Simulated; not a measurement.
Reactions of `[AlH2][I]`.

Isolated molecules relaxed with PBE0-D4/def2-TZVP; ΔE leaves out vibrations. CCSD(T)/CBS adds triple-zeta CCSD(T) − MP2 to the extrapolated MP2 energy (def2 sets, frozen cores). This one scheme is used for every species, atoms too. Double bonds are as drawn, so ΔE can hold a change between cis and trans. No spin–orbit coupling; open shells (•) take unrestricted orbitals. Spin–orbit coupling would lower the free atoms: a little for Al; strongly for I. Elements past krypton have def2 core potentials. Bonds to Ge, I are less sure, by a few kJ/mol each and by 10 to 20 or more in all where they break to atoms, as the def2 sets lack core-valence functions. Scalar relativity is left out up to krypton. Each species was taken in one conformer, which may not be the lowest.

Order these by ΔE at CCSD(T)/CBS, lowest first. (An estimate is asked.)
A. `[AlH2][I]` + `O[SiH2][AlH2]` → `[AlH2][O][SiH2][AlH2]` + HI
B. `[AlH2][I]` + `NCS` → `NC[S][AlH2]` + HI
C. `[AlH2][I]` → Al• + 2 H• + I•
D. `[AlH2][I]` + `F/C=C\S` → `F/C=C/[S][AlH2]` + HI
E. `[AlH2][I]` + `O/C=C/[SiH3]` → `O/C=[C](\[AlH2])[SiH3]` + HI
F. `[AlH2][I]` + `F[SiH2][GeH3]` → `F[SiH]([AlH2])[GeH3]` + HI

A (-0.3 kcal/mol), B (+10.3 kcal/mol), D (+13.1 kcal/mol), E (+31.3 kcal/mol), F (+38.9 kcal/mol), C (+221.3 kcal/mol).

Largest T1 diagnostic: 0.018, for Al•.

Wall-clock times of runs on species here (2 to 12 atoms): PBE0-D4/def2-TZVP relaxation (12 runs), 2 to 71 s each; PBE0-D4/def2-TZVP vibrational analysis (10 runs), 3.6 s to 3.1 min each. They ran on 2 to 4 threads of various AMD EPYC, Arm Neoverse and Intel Xeon processors (where recorded). Some hosts were shared, and the program was a development build.
